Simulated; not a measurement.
Results of a calculation; reference values are marked as such.
Question: These are the eigenvalues of the occupied orbitals of an atom or ion with whole-number occupations (eV). Code: a radial shooting solver on a logarithmic mesh with Libxc functionals. Model: Dirac Kohn-Sham, PBE, spin-unpolarised, spherical densities, point nucleus.

1s1/2: -129844.0
2s1/2: -25599.09
2p1/2: -24753.26
2p3/2: -20002.77
3s1/2: -7393.296
3p1/2: -7011.324
3p3/2: -5899.503
3d3/2: -5310.721
3d5/2: -5090.311
4s1/2: -2733.442
4p1/2: -2558.888
4p3/2: -2254.184
4d3/2: -1980.987
4d5/2: -1924.578
4f5/2: -1566.675
4f7/2: -1550.833

Which element is it, and in what charge state? The configuration may be excited. Open shells, if any, are shared by 2j + 1.

Answer: Z = 96, curium, charge +36: Cm36+ in [Kr] 4d10 4f14. The list shows which subshells hold electrons but not how many an open one holds; the 1s level, -4771.7 hartree, gives Z - s = 97.7 by -(Z - s)^2/2, which with screening and relativity narrows Z to a few neighbours, and the depths of the outer levels then fix element, charge and occupations together.

The run behind this took 0.18 s (wall time) on one thread (processor not recorded).
